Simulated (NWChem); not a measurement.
System: C2H10AlN; SMILES of its parts N(C)C.[AlH3]

Input file for NWChem:

```
start job
memory heap 200 mb stack 900 mb global 1100 mb
geometry units angstroms noautoz
  Al    -0.000110    -1.541194    -0.026325
  H      1.372745    -1.950961     0.706518
  H     -1.372958    -1.950993     0.706525
  H     -0.000118    -1.509699    -1.635152
  C     -1.220964     1.135676    -0.139894
  N     -0.000184     0.493667     0.357813
  C      1.221072     1.135687    -0.138657
  H     -1.249374     2.209380     0.110613
  H     -1.262003     1.023109    -1.232795
  H     -2.098579     0.633783     0.289048
  H     -0.000677     0.547829     1.378586
  H      1.249461     2.209272     0.112361
  H      1.262930     1.023649    -1.231582
  H      2.098292     0.633452     0.290690
end
basis spherical
  * library def2-svp
end
dft
  xc b3lyp
  iterations 150
  vectors input atomic output neutral.movecs
end
task dft energy
charge 1
dft
  odft
  mult 2
  vectors input atomic output cation.movecs
end
task dft energy
```

Parts of the log:

```
             Northwest Computational Chemistry Package (NWChem) 7.3.0
             --------------------------------------------------------

 CS  symmetry detected

                             Geometry "geometry" -> ""
                             -------------------------

 Output coordinates in angstroms (scale by  1.889725989 to convert to a.u.)

  No.       Tag          Charge          X              Y              Z
 ---- ---------------- ---------- -------------- -------------- --------------
    1 Al                  13.0000    -0.04563615    -1.53876413     0.00000000
    2 H                    1.0000     0.68191990    -1.95786809     1.37285131
    3 H                    1.0000     0.68191990    -1.95786809    -1.37285131
    4 H                    1.0000    -1.65392985    -1.48673599     0.00000000
    5 C                    6.0000    -0.12440870     1.13933504    -1.22101815
    6 N                    7.0000     0.36444440     0.49102779     0.00000000
    7 C                    6.0000    -0.12440870     1.13933504     1.22101815
    8 H                    1.0000     0.14003781     2.20969124    -1.24941778
    9 H                    1.0000    -1.21866621     1.04099210    -1.26246662
   10 H                    1.0000     0.29829232     0.63183416    -2.09843565
   11 H                    1.0000     1.38582571     0.53215579     0.00000000
   12 H                    1.0000     0.14003781     2.20969124     1.24941778
   13 H                    1.0000    -1.21866621     1.04099210     1.26246662
   14 H                    1.0000     0.29829232     0.63183416     2.09843565

 Effective nuclear repulsion energy (a.u.)     176.0516409778

      Symmetry information
      --------------------

 Group name             Cs
 Group number              2
 Group order               2
 No. of unique centers     9

                                 NWChem DFT Module
                                 -----------------

 Summary of "ao basis" -> "ao basis" (spherical)
 ------------------------------------------------------------------------------
       Tag                 Description            Shells   Functions and Types
 ---------------- ------------------------------  ------  ---------------------
 Al                         def2-svp                 8       18   4s3p1d
 H                          def2-svp                 3        5   2s1p
 C                          def2-svp                 6       14   3s2p1d
 N                          def2-svp                 6       14   3s2p1d

      Symmetry analysis of basis
      --------------------------

        a'         65
        a"         45

            General Information
            -------------------
          SCF calculation type: DFT
          Wavefunction type:  closed shell.
          No. of atoms     :    14
          No. of electrons :    42
           Alpha electrons :    21
            Beta electrons :    21
          Charge           :     0
          Spin multiplicity:     1
          Use of symmetry is: on ; symmetry adaption is: on
          Maximum number of iterations: 150
          AO basis - number of functions:   110
                     number of shells:    56
          Convergence on energy requested:  1.00D-06
          Convergence on density requested:  1.00D-05
          Convergence on gradient requested:  5.00D-04

              XC Information
              --------------
                         B3LYP Method XC Potential
                     Hartree-Fock (Exact) Exchange  0.200
                        Slater Exchange Functional  0.800 local
                    Becke 1988 Exchange Functional  0.720 non-local
              Lee-Yang-Parr Correlation Functional  0.810
                  VWN I RPA Correlation Functional  0.190 local

             Grid Information
             ----------------
          Grid used for XC integration:  medium
          Radial quadrature: Mura-Knowles
          Angular quadrature: Lebedev.
          Tag              B.-S. Rad. Rad. Pts. Rad. Cut. Ang. Pts.
          ---              ---------- --------- --------- ---------
          Al                  1.25       88          11.0       590
          H                   0.35       45          12.0       434
          C                   0.70       49          11.0       434
          N                   0.65       49           8.0       434
          Grid pruning is: on
          Number of quadrature shells:   456
          Spatial weights used:  Erf1

      Superposition of Atomic Density Guess
      -------------------------------------

 Sum of atomic energies:        -376.27800994

      Non-variational initial energy
      ------------------------------

 Total energy =    -378.627603
 1-e energy   =    -865.330445
 2-e energy   =     310.651200
 HOMO         =      -0.347114
 LUMO         =       0.042531

      Symmetry analysis of molecular orbitals - initial
      -------------------------------------------------

  Numbering of irreducible representations:

     1 a'          2 a"

  Orbital symmetries:

     1 a'          2 a'          3 a'          4 a"          5 a'
     6 a'          7 a"          8 a'          9 a'         10 a"
    11 a'         12 a'         13 a'         14 a"         15 a'
    16 a"         17 a'         18 a"         19 a'         20 a"
    21 a'         22 a'         23 a'         24 a'         25 a"
    26 a'         27 a'         28 a"         29 a'         30 a'
    31 a"

   convergence    iter        energy       DeltaE   RMS-Dens  Diis-err
 ---------------- ----- ----------------- --------- --------- ---------
 d= 0,ls=0.0,diis     1   -379.2172984906 -5.55D+02  5.62D-03  3.26D-01
 d= 0,ls=0.0,diis     2   -379.2495213010 -3.22D-02  2.77D-03  7.63D-02
 d= 0,ls=0.0,diis     3   -379.2550752652 -5.55D-03  1.16D-03  3.62D-02
 d= 0,ls=0.0,diis     4   -379.2593509849 -4.28D-03  2.02D-04  1.28D-03
 d= 0,ls=0.0,diis     5   -379.2594840183 -1.33D-04  4.35D-05  6.05D-05
  Resetting Diis
 d= 0,ls=0.0,diis     6   -379.2594902586 -6.24D-06  1.06D-05  2.07D-06
 d= 0,ls=0.0,diis     7   -379.2594905279 -2.69D-07  2.27D-06  2.21D-08

         Total DFT energy =     -379.259490527913
      One electron energy =     -868.896552979968
           Coulomb energy =      353.725870811457
    Exchange-Corr. energy =      -40.140449337234
 Nuclear repulsion energy =      176.051640977832

 Numeric. integr. density =       41.999974530572

                  Occupations of the irreducible representations
                  ----------------------------------------------

                     irrep           alpha         beta
                     --------     --------     --------
                     a'               14.0         14.0
                     a"                7.0          7.0

                       DFT Final Molecular Orbital Analysis
                       ------------------------------------

 Vector   19  Occ=2.000000D+00  E=-3.141625D-01  Symmetry=a'
              MO Center=  4.2D-02, -4.1D-01, -4.3D-15, r^2= 3.9D+00
   Bfn.  Coefficient  Atom+Function         Bfn.  Coefficient  Atom+Function
  ----- ------------  ---------------      ----- ------------  ---------------
    52      0.392932   6 N  py               55     -0.295295   6 N  py
     3     -0.209380   1 Al s                50      0.210301   6 N  s
    29     -0.155367   4 H  s                19     -0.144238   2 H  s
    24     -0.144238   3 H  s                76      0.141597   8 H  s
    96      0.141597  12 H  s                 2     -0.131323   1 Al s

 Vector   20  Occ=2.000000D+00  E=-2.616309D-01  Symmetry=a'
              MO Center= -6.7D-01, -1.6D+00, -3.7D-13, r^2= 2.8D+00
   Bfn.  Coefficient  Atom+Function         Bfn.  Coefficient  Atom+Function
  ----- ------------  ---------------      ----- ------------  ---------------
    29      0.369118   4 H  s                30      0.271409   4 H  s
     8     -0.231644   1 Al px               19     -0.186150   2 H  s
    24     -0.186150   3 H  s                11     -0.175893   1 Al px
     5      0.148212   1 Al px               20     -0.136367   2 H  s
    25     -0.136367   3 H  s                 9      0.050872   1 Al py

 Vector   21  Occ=2.000000D+00  E=-2.606157D-01  Symmetry=a"
              MO Center=  5.2D-01, -1.8D+00,  3.7D-13, r^2= 2.8D+00
   Bfn.  Coefficient  Atom+Function         Bfn.  Coefficient  Atom+Function
  ----- ------------  ---------------      ----- ------------  ---------------
    19      0.320543   2 H  s                24     -0.320543   3 H  s
    20      0.241051   2 H  s                25     -0.241051   3 H  s
    10      0.236933   1 Al pz               13      0.172658   1 Al pz
     7     -0.151183   1 Al pz               17     -0.054376   1 Al d  1
    38     -0.041250   5 C  py               66      0.041250   7 C  py

 Vector   22  Occ=0.000000D+00  E= 1.009006D-02  Symmetry=a'
              MO Center=  5.1D-01, -3.6D-02, -1.1D-15, r^2= 6.7D+00
   Bfn.  Coefficient  Atom+Function         Bfn.  Coefficient  Atom+Function
  ----- ------------  ---------------      ----- ------------  ---------------
    50      0.832173   6 N  s                36      0.772589   5 C  s
    64      0.772589   7 C  s                92     -0.676369  11 H  s
    12     -0.564996   1 Al py               77     -0.424523   8 H  s
    97     -0.424523  12 H  s                87     -0.349732  10 H  s
   107     -0.349732  14 H  s                82     -0.281583   9 H  s

 Vector   23  Occ=0.000000D+00  E= 5.274949D-02  Symmetry=a'
              MO Center=  7.4D-03,  4.3D-01, -6.9D-16, r^2= 9.7D+00
   Bfn.  Coefficient  Atom+Function         Bfn.  Coefficient  Atom+Function
  ----- ------------  ---------------      ----- ------------  ---------------
    36      1.126585   5 C  s                64      1.126585   7 C  s
    77     -1.023403   8 H  s                97     -1.023403  12 H  s
    12      0.716938   1 Al py               11      0.525254   1 Al px
    30      0.417691   4 H  s                41      0.384142   5 C  py
    69      0.384142   7 C  py               82     -0.358126   9 H  s

 Vector   24  Occ=0.000000D+00  E= 6.090437D-02  Symmetry=a'
              MO Center=  5.4D-01, -3.7D-01,  1.4D-15, r^2= 6.8D+00
   Bfn.  Coefficient  Atom+Function         Bfn.  Coefficient  Atom+Function
  ----- ------------  ---------------      ----- ------------  ---------------
    92      1.084261  11 H  s                50     -0.824990   6 N  s
    36      0.721255   5 C  s                64      0.721255   7 C  s
    12     -0.609152   1 Al py               82     -0.528345   9 H  s
   102     -0.528345  13 H  s                11      0.497687   1 Al px
    20     -0.460853   2 H  s                25     -0.460853   3 H  s

     Multipole analysis of the density
     ---------------------------------

     L   x y z        total         alpha         beta         nuclear
     -   - - -        -----         -----         ----         -------
     0   0 0 0     -0.000000    -21.000000    -21.000000     42.000000

     1   1 0 0      0.377069      0.188535      0.188535     -0.000000
     1   0 1 0      2.126000      1.063000      1.063000      0.000000
     1   0 0 1      0.000000      0.000000      0.000000     -0.000000

     2   2 0 0    -27.896237    -31.653530    -31.653530     35.410823
     2   1 1 0      0.774177      1.370125      1.370125     -1.966072
     2   1 0 1     -0.000000     -0.000000     -0.000000     -0.000000
     2   0 2 0    -29.652061   -141.487044   -141.487044    253.322028
     2   0 1 1      0.000000      0.000000      0.000000      0.000000
     2   0 0 2    -27.719283    -79.525557    -79.525557    131.331830

                                 NWChem DFT Module
                                 -----------------

      Symmetry analysis of basis
      --------------------------

        a'         65
        a"         45

            General Information
            -------------------
          SCF calculation type: DFT
          Wavefunction type:  spin polarized.
          No. of atoms     :    14
          No. of electrons :    41
           Alpha electrons :    21
            Beta electrons :    20
          Charge           :     1
          Spin multiplicity:     2
          Use of symmetry is: on ; symmetry adaption is: on
          Maximum number of iterations: 150
          AO basis - number of functions:   110
                     number of shells:    56
          Convergence on energy requested:  1.00D-06
          Convergence on density requested:  1.00D-05
          Convergence on gradient requested:  5.00D-04

              XC Information
              --------------
                         B3LYP Method XC Potential
                     Hartree-Fock (Exact) Exchange  0.200
                        Slater Exchange Functional  0.800 local
                    Becke 1988 Exchange Functional  0.720 non-local
              Lee-Yang-Parr Correlation Functional  0.810
                  VWN I RPA Correlation Functional  0.190 local

             Grid Information
             ----------------
          Grid used for XC integration:  medium
          Radial quadrature: Mura-Knowles
          Angular quadrature: Lebedev.
          Tag              B.-S. Rad. Rad. Pts. Rad. Cut. Ang. Pts.
          ---              ---------- --------- --------- ---------
          Al                  1.25       88          11.0       590
          H                   0.35       45          12.0       434
          C                   0.70       49          11.0       434
          N                   0.65       49           8.0       434
          Grid pruning is: on
          Number of quadrature shells:   456
          Spatial weights used:  Erf1

      Superposition of Atomic Density Guess
      -------------------------------------

 Sum of atomic energies:        -376.27800994

 Renormalizing density from      42.00 to     41

      Non-variational initial energy
      ------------------------------

 Total energy =    -372.641306
 1-e energy   =    -844.727339
 2-e energy   =     296.034392
 HOMO         =      -0.573923
 LUMO         =      -0.187300

   Symmetry analysis of molecular orbitals - initial alpha
   -------------------------------------------------------

  Numbering of irreducible representations:

     1 a'          2 a"

  Orbital symmetries:

     1 a'          2 a'          3 a'          4 a"          5 a'
     6 a"          7 a'          8 a'          9 a'         10 a"
    11 a'         12 a'         13 a'         14 a"         15 a'
    16 a"         17 a'         18 a"         19 a'         20 a'
    21 a"         22 a'         23 a'         24 a"         25 a'
    26 a'         27 a'         28 a"         29 a'         30 a'
    31 a"

   Symmetry analysis of molecular orbitals - initial beta
   ------------------------------------------------------

  Numbering of irreducible representations:

     1 a'          2 a"

  Orbital symmetries:

     1 a'          2 a'          3 a'          4 a"          5 a'
     6 a"          7 a'          8 a'          9 a'         10 a"
    11 a'         12 a'         13 a'         14 a"         15 a'
    16 a"         17 a'         18 a"         19 a'         20 a'
    21 a"         22 a'         23 a'         24 a"         25 a'
    26 a'         27 a'         28 a"         29 a'         30 a'
    31 a"

[...]
```

Level: B3LYP/def2-SVP, vertical spin-unrestricted ions. The geometry was optimised at PBE0/def2-SVP. Not confirmed as a minimum by frequencies.
